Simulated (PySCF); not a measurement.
Match each property card to its molecule.

Structures:
1. `C[n+]1cc[nH]c1`
2. `C[c-]12->[Os+]345([SiH3])(<-[C-]#[O+])(<-[C-]#[O+])<-[cH]([cH]->3[cH]->41)[cH]->52`
3. `[PH3]->[Ni+]1234([I])<-[cH]5[cH]->1[cH]->2[cH-]->3[cH]->45`
4. `N(=C=S)[Si](C)(C)N=C=S`

Card P (geometry PBE0-D3(BJ)/def2-SVP):
* Rotational constants A, B, C: 8.882, 3.541, 2.574 GHz
* Static isotropic polarisability (B3LYP/def2-SVPD): 54.1 au
* 13C chemical shifts (computed TMS as zero) by class (GIAO PBE0/pcSseg-1): 137.3 (1 C), 131.3 (1 C), 128.2 (1 C), 38.1 (1 C) ppm
* Largest of the computed one-bond spin–spin couplings (means over like bonds) (B3LYP/pcJ-1, spin–dipole term left out for some pairs): 13C–1H +235.5, 13C–1H +221.2, 13C–1H +219.5, 13C–1H +153.2 (×3), 15N–1H -108.7, 13C–13C +78.4, 15N–13C -20.7, 15N–13C -20.2 Hz
* Strongest line among the 10 lowest singlet transitions (TDDFT B3LYP/def2-SVPD): S5 at 8.18 eV (152 nm, f = 0.521)
* Vertical ionisation energy (ΔSCF B3LYP/def2-SVPD): 14.80 eV

Card Q (geometry PBE0-D3(BJ)/def2-SVP):
- Rotational constants A, B, C: 1.152, 0.470, 0.374 GHz
- Static isotropic polarisability (PBE0/def2-SVPD): 138.8 au
- HOMO energy (PBE0/def2-SVPD): -7.52 eV
- Lowest triplet excitation (Tamm–Dancoff) (TDA PBE0/def2-SVPD): 4.37 eV
- 13C chemical shifts (computed TMS as zero) by class (GIAO PBE0/pcSseg-1): 149.4 (2 C), 1.7 (2 C) ppm

Card R (geometry PBE0-D3(BJ)/def2-SVP):
- Rotational constants A, B, C: 1.497, 0.642, 0.504 GHz
- Static isotropic polarisability (CAM-B3LYP/def2-SVPD): 143.9 au
- HOMO energy (CAM-B3LYP/def2-SVPD): -6.97 eV
- Dipole moment (CAM-B3LYP/def2-SVPD): 4.91 D
- Vertical ionisation energy (ΔSCF CAM-B3LYP/def2-SVPD): 7.20 eV
- 13C chemical shifts (computed TMS as zero) by class (GIAO B3LYP/pcSseg-1 (pcSseg-2 on Ni, def2-TZVP on I)): 96.8 (5 C) ppm

Card S (geometry PBE0-D3(BJ)/def2-SVP):
* Rotational constants A, B, C: 0.897, 0.639, 0.589 GHz
* Static isotropic polarisability (CAM-B3LYP/def2-SVPD): 155.7 au
* 13C chemical shifts (computed TMS as zero) by class (GIAO PBE0/pcSseg-1 (def2-TZVP on Os)): 218.3 (2 C), 110.0 (1 C), 89.5 (2 C), 86.7 (2 C), 16.2 (1 C) ppm
* Lowest triplet excitation (Tamm–Dancoff) (TDA CAM-B3LYP/def2-SVPD): 4.26 eV
* Strongest line among the 10 lowest singlet transitions (TDDFT CAM-B3LYP/def2-SVPD): S3 at 5.15 eV (241 nm, f = 0.058)
* Lowest singlet excitation (TDDFT CAM-B3LYP/def2-SVPD): 4.49 eV (276 nm, f = 0.000)

All species are isolated and taken at one optimised geometry (atoms past krypton carry core potentials, spin–orbit coupling is left out). Electronic properties by PySCF. NMR classes are plain means over equivalent atoms (diastereotopic ones count apart unless rotation or inversion swaps them), as if these changed places fast.

Task: Which card belongs to which structure?

Result: P = 1, Q = 4, R = 3, S = 2. What ties each card to its structure:
- 1 (card P), [C4H7N2]+, monoisotopic mass 83.1 u, 6 heavy atoms: 4 C in 4 classes; the least shielded carbon (137.3 ppm) is an aromatic CH next to a ring nitrogen; an asymmetric top with C = 2.574 GHz, the highest such constant on the cards; polarisability 54.1 au for 44 electrons.
- 2 (card S), C8H10O2OsSi, monoisotopic mass 358.0 u, 12 heavy atoms: 8 C in 5 classes; the least shielded carbon (218.3 ppm) is a carbon bonded to O and Os; an asymmetric top with C = 0.589 GHz; polarisability 155.7 au for 164 electrons. NMR values of atoms bound to Os lack the spin–orbit term that these neighbours bring.
- 3 (card R), C5H8INiP, monoisotopic mass 283.9 u, 8 heavy atoms: 5 C in 1 class; an asymmetric top with C = 0.504 GHz; polarisability 143.9 au for 134 electrons; dipole 4.91 D.
- 4 (card Q), C4H6N2S2Si, monoisotopic mass 174.0 u, 9 heavy atoms: 4 C in 2 classes; the least shielded carbon (149.4 ppm) is a carbon bonded to N and S; an asymmetric top with C = 0.374 GHz, the lowest such constant on the cards; polarisability 138.8 au for 90 electrons.

Time and hardware: 13 timed runs behind this (inputs of 13 to 22 atoms) needed 8.6 s to 29 min of wall time each (median 2.8 min), on 1 to 2 threads of various AMD EPYC and Intel Xeon processors (where recorded). Among them: B3LYP/pcJ-1 indirect spin-spin coupling (13 atoms), 28 s on one thread; TDDFT B3LYP/def2-SVPD (13 atoms), 47 s on one thread; PBE0/pcSseg-1 NMR shielding (2 runs, 13 to 15 atoms), 8.6 s to 2 min each on one thread; TDDFT PBE0/def2-SVPD (15 atoms), 2.8 min on one thread; PBE0-D3(BJ)/def2-SVP geometry optimisation (4 runs, 13 to 22 atoms), 57 s to 25 min each on 1 to 2 threads; TDDFT CAM-B3LYP/def2-SVPD (2 runs, 16 to 22 atoms), 3.2 to 29 min each on 1 to 2 threads. Each time covers all that its run computed. Some hosts were shared with other jobs.
